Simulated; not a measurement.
Reactions of CH₆OSSi₂, SMILES `CS[Si]O[SiH3]`.

Isolated molecules relaxed with PBE0-D4/def2-TZVP; ΔE leaves out vibrations. CBS: MP2 limit from def2 TZ/QZ plus the TZ coupled-cluster correction, frozen cores. This one scheme is used for every species. DFT in def2-TZVPP. def2 core potentials past Kr. For Br, Ga, In, Mg outer-core shells are correlated without core-valence functions, which leaves a few kJ/mol of doubt a bond. Scalar relativity is left out up to krypton. Each species was taken in one conformer, which may not be the lowest. Close contacts that the SMILES don't draw, and that count in the energies: S···Al 2.54 Å in `[AlH2][O]CS`; S···Al 2.50 Å in `[AlH2][O]CS[SiH3]`; H···Al 2.00 Å in `C[SiH]([AlH2])N[SiH3]`.

```csv
reaction,B2PLYP (kJ/mol),HF/CBS(def2) (kJ/mol),PBE-D4 (kJ/mol),CCSD(T)/CBS(def2) (kJ/mol)
`CS[Si]O[SiH3]` + `[NH2][InH2]` → `C[NH][InH2]` + `[SiH3]O[Si]S`,30,26,33,32
`CS[Si]O[SiH3]` + `CCC(=O)O` → `CC[Si]O[SiH3]` + `CSC(=O)O`,130,138,123,128
`CS[Si]O[SiH3]` + `[OH][GaH][Br]` → `CS[Si]O` + `[SiH3][O][GaH][Br]`,-5,-10,-3,-7
`CS[Si]O[SiH3]` + `N=C(F)Cl` → `C/N=C(/F)Cl` + `[SiH3]O[Si]S`,8,5,11,11
`CS[Si]O[SiH3]` + `OC(O)O` → `O[Si]O[SiH3]` + `CSC(O)O`,-43,-41,-31,-44
`CS[Si]O[SiH3]` + `C[CH2][AlH][OH]` → `C[CH2][AlH][O][SiH3]` + `CS[Si]O`,-18,-25,-16,-18
`CS[Si]O[SiH3]` + `OCB(F)S` → `CS[Si]S` + `OCB(F)O[SiH3]`,-42,-46,-44,-45
`CS[Si]O[SiH3]` + `[AlH2][O]CS` → `[AlH2][O]CS[SiH3]` + `CS[Si]O`,43,62,21,35
`CS[Si]O[SiH3]` + `[OH][Mg][N]([SiH3])[SiH3]` → `[SiH3][O][Mg][N]([SiH3])[SiH3]` + `CS[Si]O`,-29,-34,-28,-33
`CS[Si]O[SiH3]` + `C[SiH](N)[AlH2]` → `C[SiH]([AlH2])N[SiH3]` + `CS[Si]O`,26,47,6,17
```

Largest T1 diagnostic: 0.016, for `C[NH][InH2]`.

Wall times of runs on species here (5 to 15 atoms): PBE-D4/def2-TZVPP single point (26 runs), 1.3 to 3.8 s each on 2 to 4 threads, plus one NVIDIA H100 GPU for 2 of the runs; PBE0-D4/def2-TZVP vibrational analysis (18 runs), 35 s to 3.9 min each on 2 to 4 threads, plus one NVIDIA H100 GPU for one of the runs. They ran on various AMD EPYC, Arm Neoverse and Intel Xeon processors (where recorded). Some hosts and some GPUs were shared, so the times are rough. The program was a development build.
